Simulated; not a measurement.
One start relaxed at several levels (unnamed code in def2-TZVP with def2 ECPs; PBE unrestricted, r2SCAN unrestricted, B3LYP (VWN5) unrestricted, PBE0 unrestricted): [WF4(OH)]+, multiplicity 1.

```xyz
7

W     -0.1541    -0.3138    -0.0310
F      1.4063    -1.2000    -0.3367
F     -0.7593    -0.1404     1.7144
F     -1.2293     0.1452    -1.3843
F     -0.9753    -1.9225    -0.0179
O      0.6532     1.2843     0.0113
H      1.0585     2.1472     0.0441
```
Charge +1, spin multiplicity 1.

Bonds are judged by distance (1.2 times the sum of covalent radii, 1.32 for bridging hydrogen, 1.5 where pieces are held stiffly; atoms across a flat four-ring of two O, N, S or halogen bridges, and doubly bridged s-block atoms, are not joined).

```csv
level,first stationary point,lowering from it (kcal/mol),final structure,point group,F–W bonds (Å),O–W bonds (Å),O–H bonds (Å),lowest mode (cm⁻¹),"rough cost (core-s, shared machine)"
PBE,minimum,0.0,"same bonds, trigonal bipyramidal, trans F/O",C3v,1.812 to 1.836,1.817,0.979,109,300
r2SCAN,minimum,0.0,"same bonds, trigonal bipyramidal, trans F/O",C3v,1.798 to 1.822,1.804,0.971,110,300
B3LYP (VWN5),minimum,0.0,"same bonds, trigonal bipyramidal, trans F/O",C3v,1.803 to 1.826,1.805,0.972,113,300
PBE0,minimum,0.0,"same bonds, trigonal bipyramidal, trans F/O",C3v,?,?,?,113,400
```

Task: Estimate the withheld PBE0 entries.

Result: 
- PBE0, F–W bonds (Å): 1.790 to 1.814
- PBE0, O–W bonds (Å): 1.793
- PBE0, O–H bonds (Å): 0.969

No other multiplicity that converged ends lower. At the end point <S²> = 0.00. Spin–orbit coupling is left out, which matters for heavy atoms.
